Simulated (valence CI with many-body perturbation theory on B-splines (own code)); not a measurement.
# E1 transitions of Ds XCVII

Method: valence CI with perturbative core correlation (CI+MBPT): four valence electrons over a frozen Dirac-Fock core [Ne], radial functions for each j: 11 s, 11 p, 9 d, 7 f, 5 g, 2 h, 1 i, with the one-electron correlation potential Σ1 (screened to all orders), the two-electron term Σ2, the three-electron term Σ3, Breit, model QED; selected single and double excitations, second order for the rest (own B-spline code, finite nucleus).

No measured spectrum was set against this ion. As an estimate, large intervals hold to a few tenths of a per cent, small ones and those within an open d or f shell to about a per cent.

Lines 151 to 200 of 279 in falling wavelength, among levels below 6852.5 eV, chosen from the strongest by gf and those to the six lowest levels. Wavelengths and rates use the calculated energies. Electric multipoles are in the length gauge, E1 and E2 with the static RPA response of the core. Weak lines are less certain than strong ones. Lines between different terms over intervals too small for the method are left out, as are lines whose strength nearly cancels. The highest levels of a list are the least certain.

Levels are named by their leading jj configuration (3d3/2^4 stands for four electrons in 3d with j = 3/2), which in mixed levels can hold well under half, so a name can repeat and another be missing. Letters in brackets count levels of one name in rising energy.

| λ vac (nm) | Upper | Lower | A (s⁻¹) | log gf | Branch % |
| --- | --- | --- | --- | --- | --- |
| 0.4054 | (3s 3p1/2 3p3/2^2) J=2 [b] | (3s^2 3p1/2 3p3/2) J=1 | 8.10e+12 | -1.00 | 16.0 |
| 0.4051 | (3s 3p1/2 3p3/2 3d5/2) J=2 [c] | (3s^2 3p1/2 3d5/2) J=3 | 2.24e+12 | -1.56 | 12.5 |
| 0.4051 | (3p1/2^2 3p3/2 3d3/2) J=2 | (3s 3p1/2^2 3d3/2) J=1 | 5.05e+13 | -0.21 | 98.9 |
| 0.4049 | (3p1/2^2 3p3/2^2) J=0 | (3s 3p1/2^2 3p3/2) J=1 | 3.79e+13 | -1.03 | 97.9 |
| 0.4047 | (3s 3p1/2 3p3/2 3d5/2) J=3 [d] | (3s^2 3p1/2 3d5/2) J=3 | 3.77e+13 | -0.19 | 38.7 |
| 0.4046 | (3s 3p1/2 3p3/2^2) J=1 [a] | (3s^2 3p1/2 3p3/2) J=1 | 3.26e+13 | -0.62 | 98.8 |
| 0.4046 | (3s 3p1/2 3p3/2 3d3/2) J=3 [b] | (3s^2 3p1/2 3d3/2) J=2 | 5.69e+13 | -0.01 | 42.6 |
| 0.4044 | (3s 3p1/2 3p3/2 3d5/2) J=2 [c] | (3s^2 3p1/2 3d5/2) J=2 | 1.12e+13 | -0.86 | 62.6 |
| 0.4040 | (3s 3p1/2 3p3/2 3d5/2) J=3 [d] | (3s^2 3p1/2 3d5/2) J=2 | 5.58e+13 | -0.02 | 57.4 |
| 0.4040 | (3s 3p1/2 3p3/2 3d3/2) J=2 [b] | (3s 3p1/2^2 3p3/2) J=2 | 3.50e+12 | -1.37 | 10.2 |
| 0.4040 | (3p1/2^2 3p3/2 3d3/2) J=1 | (3s 3p1/2^2 3d3/2) J=1 | 1.34e+13 | -1.01 | 47.6 |
| 0.4039 | (3s 3p1/2 3p3/2 3d5/2) J=1 [c] | (3s^2 3p1/2 3d5/2) J=2 | 7.34e+12 | -1.27 | 67.6 |
| 0.4033 | (3s 3p1/2 3p3/2 3d3/2) J=1 [b] | (3s^2 3p1/2 3d3/2) J=2 | 6.14e+13 | -0.35 | 42.5 |
| 0.4031 | (3p1/2^2 3p3/2 3d3/2) J=3 | (3s 3p1/2^2 3d3/2) J=2 | 1.38e+14 | 0.37 | 99.6 |
| 0.4030 | (3s 3p1/2 3p3/2 3d3/2) J=3 [c] | (3s^2 3p1/2 3d3/2) J=2 | 9.05e+13 | 0.19 | 67.4 |
| 0.4027 | (3s 3p1/2 3p3/2^2) J=1 [b] | (3s^2 3p1/2 3p3/2) J=2 | 1.39e+14 | 0.01 | 81.3 |
| 0.4027 | (3s 3p1/2 3p3/2 3d3/2) J=1 [b] | (3s 3p1/2^2 3p3/2) J=1 | 6.61e+12 | -1.32 | 4.6 |
| 0.4027 | (3s 3p1/2 3p3/2 3d3/2) J=1 [c] | (3s^2 3p1/2 3d3/2) J=2 | 9.49e+13 | -0.16 | 68.1 |
| 0.4022 | (3s 3p1/2 3p3/2 3d5/2) J=2 [d] | (3s^2 3p1/2 3d5/2) J=3 | 1.10e+14 | 0.13 | 76.0 |
| 0.4020 | (3s 3p1/2 3p3/2 3d3/2) J=1 [c] | (3s 3p1/2^2 3p3/2) J=1 | 1.17e+09 | -5.07 | 0.0 |
| 0.4019 | (3s 3p1/2 3p3/2 3d3/2) J=2 [c] | (3s 3p1/2^2 3p3/2) J=2 | 1.19e+13 | -0.84 | 22.0 |
| 0.4015 | (3s 3p1/2 3p3/2 3d5/2) J=2 [d] | (3s^2 3p1/2 3d5/2) J=2 | 3.01e+13 | -0.44 | 20.8 |
| 0.4014 | (3s 3p1/2 3p3/2 3d3/2) J=2 [d] | (3s^2 3p1/2 3d3/2) J=2 | 3.84e+13 | -0.33 | 18.9 |
| 0.4011 | (3s 3p1/2 3p3/2^2) J=1 [b] | (3s^2 3p1/2 3p3/2) J=1 | 3.17e+13 | -0.64 | 18.6 |
| 0.4008 | (3s 3p1/2 3p3/2 3d3/2) J=2 [d] | (3s 3p1/2^2 3p3/2) J=1 | 6.74e+12 | -1.09 | 3.3 |
| 0.4006 | (3s 3p1/2 3p3/2 3d3/2) J=2 [f] | (3s^2 3p1/2 3d3/2) J=1 | 3.02e+14 | 0.56 | 74.3 |
| 0.3995 | (3s 3p1/2 3p3/2 3d3/2) J=3 [b] | (3s 3p1/2^2 3p3/2) J=2 | 7.65e+13 | 0.11 | 57.3 |
| 0.3990 | (3s^2 3p3/2 3d3/2) J=3 | (3s^2 3p1/2 3p3/2) J=2 | 1.14e+14 | 0.28 | 99.9 |
| 0.3983 | (3s 3p1/2 3p3/2 3d3/2) J=1 [b] | (3s 3p1/2^2 3p3/2) J=2 | 7.60e+13 | -0.27 | 52.5 |
| 0.3979 | (3s 3p1/2 3p3/2 3d3/2) J=3 [c] | (3s 3p1/2^2 3p3/2) J=2 | 4.35e+13 | -0.14 | 32.4 |
| 0.3976 | (3s 3p1/2 3p3/2 3d3/2) J=1 [c] | (3s 3p1/2^2 3p3/2) J=2 | 4.42e+13 | -0.50 | 31.7 |
| 0.3974 | (3s 3p1/2 3d3/2^2) J=1 [a] | (3s 3p1/2^2 3d3/2) J=2 | 8.74e+13 | -0.21 | 56.1 |
| 0.3972 | (3s^2 3d3/2 3d5/2) J=3 | (3s^2 3p1/2 3d5/2) J=3 | 1.54e+14 | 0.41 | 66.4 |
| 0.3971 | (3s 3p1/2 3p3/2 3d3/2) J=2 [e] | (3s^2 3p1/2 3d3/2) J=2 | 7.68e+13 | -0.04 | 28.2 |
| 0.3966 | (3s^2 3d3/2 3d5/2) J=3 | (3s^2 3p1/2 3d5/2) J=2 | 7.47e+13 | 0.09 | 32.1 |
| 0.3965 | (3s 3p1/2 3p3/2 3d3/2) J=2 [e] | (3s 3p1/2^2 3p3/2) J=1 | 6.76e+13 | -0.10 | 24.9 |
| 0.3964 | (3s 3p1/2 3p3/2 3d3/2) J=2 [d] | (3s 3p1/2^2 3p3/2) J=2 | 1.43e+14 | 0.23 | 70.4 |
| 0.3961 | (3s^2 3p3/2 3d3/2) J=1 | (3s^2 3p1/2 3p3/2) J=2 | 1.43e+13 | -1.00 | 5.8 |
| 0.3960 | (3s 3p1/2 3p3/2 3d3/2) J=1 [d] | (3s^2 3p1/2 3d3/2) J=2 | 1.57e+12 | -1.96 | 0.6 |
| 0.3959 | (3s^2 3d3/2 3d5/2) J=4 | (3s^2 3p1/2 3d5/2) J=3 | 1.93e+14 | 0.61 | 98.6 |
| 0.3957 | (3s^2 3p3/2 3d3/2) J=2 | (3s^2 3p1/2 3p3/2) J=2 | 2.23e+14 | 0.42 | 75.4 |
| 0.3957 | (3s 3p1/2 3d3/2^2) J=1 [a] | (3s 3p1/2^2 3d3/2) J=1 | 6.82e+13 | -0.32 | 43.8 |
| 0.3956 | (3s 3p1/2 3d3/2^2) J=1 [b] | (3s 3p1/2^2 3d3/2) J=2 | 2.84e+13 | -0.70 | 13.1 |
| 0.3954 | (3s^2 3d3/2 3d5/2) J=2 | (3s^2 3p1/2 3d5/2) J=3 | 5.46e+13 | -0.19 | 23.4 |
| 0.3954 | (3s 3p1/2 3p3/2 3d3/2) J=1 [d] | (3s 3p1/2^2 3p3/2) J=1 | 2.58e+14 | 0.26 | 92.3 |
| 0.3953 | (3s 3p1/2 3d3/2^2) J=0 | (3s 3p1/2^2 3d3/2) J=1 | 2.04e+14 | -0.32 | 99.9 |
| 0.3952 | (3s^2 3d3/2^2) J=0 [b] | (3s^2 3p1/2 3d3/2) J=1 | 4.42e+14 | 0.01 | 99.6 |
| 0.3948 | (3s^2 3d3/2 3d5/2) J=2 | (3s^2 3p1/2 3d5/2) J=2 | 1.75e+14 | 0.31 | 75.1 |
| 0.3948 | (3s 3p1/2 3d3/2^2) J=2 [b] | (3s 3p1/2^2 3d3/2) J=2 | 2.27e+14 | 0.42 | 82.0 |
| 0.3946 | (3s^2 3d3/2^2) J=0 [a] | (3s 3p1/2^2 3p3/2) J=1 | 1.83e+14 | -0.37 | 82.5 |

(1) How does gf follow from A for the line at 0.4031 nm?

Answers

(1) gf = 1.4992 × (2J+1)_upper × A / σ², with σ = 24805685 cm⁻¹ and 2J+1 = 7: gf = 2.35.

The calculation behind this took 5 min of wall time on one thread of AMD EPYC 7R43 (Zen 3). The host was shared, so the time is rough.
